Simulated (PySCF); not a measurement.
Isomers of C5H9BO2. Computed with TDDFT B3LYP/def2-SVPD, vertical, gas phase, core orbitals frozen in the response (PySCF). Geometries: PBE0-D3(BJ)/def2-SVP; one conformer of each isolated species. Triplets are in the Tamm–Dancoff approximation.

A. `C=CC[C@@H]1COBO1`
B. `C[C@@H]1C/C1=C/B(O)O`
C. `CCC1=CC=[O+][BH2-]O1`

Lowest singlet levels (six at most, fewer where fewer were computed) with oscillator strengths:

1. 3.68 eV (f 0.032); 4.99 eV (f 0.001); 5.42 eV (f 0.161); 6.09 eV (f 0.013); 6.26 eV (f 0.075); 6.72 eV (f 0.006); T1 2.83 eV
2. 5.47 eV (f 0.001); 5.95 eV (f 0.012); 6.23 eV (f 0.308); 6.33 eV (f 0.140); 6.81 eV (f 0.019); 7.19 eV (f 0.004); T1 3.98 eV
3. 6.70 eV (f 0.114); 6.94 eV (f 0.007); 7.18 eV (f 0.048); 7.30 eV (f 0.041); 7.42 eV (f 0.227); 7.45 eV (f 0.015); T1 4.39 eV

Problem. Match each spectrum to its molecule.

Solution. 1 = C, 2 = B, 3 = A.
- A: S1 at 6.70 eV, HOMO→LUMO (56%), HOMO-1→LUMO (41%); Löwdin shares by element: HOMO carbon 67% or more, oxygen 6% or more (atoms not listed hold the other 26%); LUMO carbon 68% or more, hydrogen 12% or more (atoms not listed hold the other 20%); HOMO -7.51 and LUMO -0.40 eV.
- B: S1 at 5.47 eV, HOMO-1→LUMO (98%); Löwdin shares by element: HOMO carbon 75% or more, boron 6% (atoms not listed hold the other 20%); LUMO carbon 55% or more, boron 14% (atoms not listed hold the other 31%); HOMO -7.24 and LUMO -0.87 eV.
- C: S1 at 3.68 eV, HOMO→LUMO (96%); Löwdin shares by element: HOMO oxygen 32%, carbon 19% or more, boron 15% (atoms not listed hold the other 34%); LUMO carbon 50% or more, oxygen 29% (atoms not listed hold the other 21%); HOMO -6.82 and LUMO -2.32 eV.

Run times: 3 timed runs behind this (TDDFT B3LYP/def2-SVPD; inputs of 17 atoms) took 1.9 to 9 min of wall time each, on one thread of Arm Neoverse N1 or Arm Neoverse V2. The hosts were shared with other jobs, which can slow a run.
